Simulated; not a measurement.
Values are calculated unless marked as measured or tabulated.
Species: U3+. Configuration: [Rn] 5f3 (the NIST ground configuration).

Code: a radial shooting solver on a logarithmic mesh with Libxc functionals. Model: scalar-relativistic Kohn-Sham, PBE, spin-polarised, spherical densities, point nucleus; open shells are filled with parallel spins first (spin-orbit coupling, left out, can overturn this in heavy ions).

Energy parts (hartree):
part                       energy
total                 -27977.7532
kinetic                32950.1590
electron-nucleus      -70793.2865
Hartree                10336.6840
exchange-correlation    -471.3096

Orbitals (lengths in bohr, moments of r in powers of bohr; <r^-3> diverges for s and p1/2):
| orbital | occ. | eigenvalue (hartree) | <r^4> | <r^-3> |
|---|---|---|---|---|
| 1s up | 1 | -4267.830 | 1.951e-07 | - |
| 1s down | 1 | -4267.830 | 1.951e-07 | - |
| 2s up | 1 | -798.6432 | 0.00002674 | - |
| 2s down | 1 | -798.6431 | 0.00002674 | - |
| 2p up | 3 | -663.1485 | 0.00002441 | 47540 |
| 2p down | 3 | -663.1484 | 0.00002441 | 47540 |
| 3s up | 1 | -202.2654 | 0.0009437 | - |
| 3s down | 1 | -202.2557 | 0.0009437 | - |
| 3p up | 3 | -164.6741 | 0.001128 | 11530 |
| 3p down | 3 | -164.6640 | 0.001128 | 11530 |
| 3d up | 5 | -132.1860 | 0.0008713 | 1280 |
| 3d down | 5 | -132.1782 | 0.0008712 | 1281 |
| 4s up | 1 | -52.16477 | 0.01909 | - |
| 4s down | 1 | -52.15836 | 0.01909 | - |
| 4p up | 3 | -39.89202 | 0.02658 | 3031 |
| 4p down | 3 | -39.88675 | 0.02658 | 3030 |
| 4d up | 5 | -27.57992 | 0.03346 | 306.7 |
| 4d down | 5 | -27.57420 | 0.03344 | 306.6 |
| 4f up | 7 | -14.53114 | 0.03876 | 68.44 |
| 4f down | 7 | -14.52185 | 0.03869 | 68.44 |
| 5s up | 1 | -12.24525 | 0.3470 | - |
| 5s down | 1 | -12.21260 | 0.3449 | - |
| 5p up | 3 | -8.46328 | 0.5749 | 713.0 |
| 5p down | 3 | -8.41868 | 0.5705 | 717.1 |
| 5d up | 5 | -4.49258 | 1.193 | 58.54 |
| 5d down | 5 | -4.43474 | 1.184 | 59.02 |
| 5f up | 3 | -0.97157 | 11.27 | 5.725 |
| 5f down | 0 | -0.90931 | 12.47 | 5.642 |
| 6s up | 1 | -2.61755 | 8.073 | - |
| 6s down | 1 | -2.55318 | 8.249 | - |
| 6p up | 3 | -1.69448 | 18.13 | 120.2 |
| 6p down | 3 | -1.64323 | 18.86 | 116.8 |

The highest occupied level is 5f up at -26.438 eV. The density falls to 0.001 e/bohr^3 at r = 3.60 bohr. For comparison, the ionisation energy in NIST's Atomic Spectra Database is 37 eV (measured). In exact Kohn-Sham theory the highest level is minus the ionisation energy, but local and semilocal functionals leave it too shallow, through self-interaction and a potential that decays too fast; potentials with the right tail come closer.

The run behind this took 0.46 s of wall time on one thread (processor not recorded).
